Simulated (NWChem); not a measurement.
System: C₄H₃NO; SMILES N#CC1=CCO1

NWChem input:

```
start job
memory heap 200 mb stack 900 mb global 1100 mb
geometry units angstroms noautoz
  N     -0.086514    -2.655765     0.000000
  C     -0.014580    -1.498926     0.000000
  C      0.095652    -0.080214     0.000000
  C      1.073200     0.846750     0.000000
  C     -0.040481     1.852397     0.000000
  O     -0.993040     0.753818     0.000000
  H      2.158641     0.859091     0.000000
  H     -0.159970     2.467874     0.905428
  H     -0.159970     2.467874    -0.905428
end
basis spherical
  * library def2-tzvp
end
dft
  xc pw6b95
  iterations 150
  semidirect filesize 400000000
  mulliken
end
task dft energy
```

Coordinates come from a PBE0/def2-SVP optimisation.

**Question.** What results follow from this input? (PW6B95/def2-TZVP.) Quantities: energy (Ha); highest occupied level (eV); orbital gap (eV); dipole (D).

**Answer.** The energy (Ha) is -284.57, the highest occupied level (eV) comes out as -7.60 and the orbital gap (eV) is 6.07. The dipole (D) is 4.59.
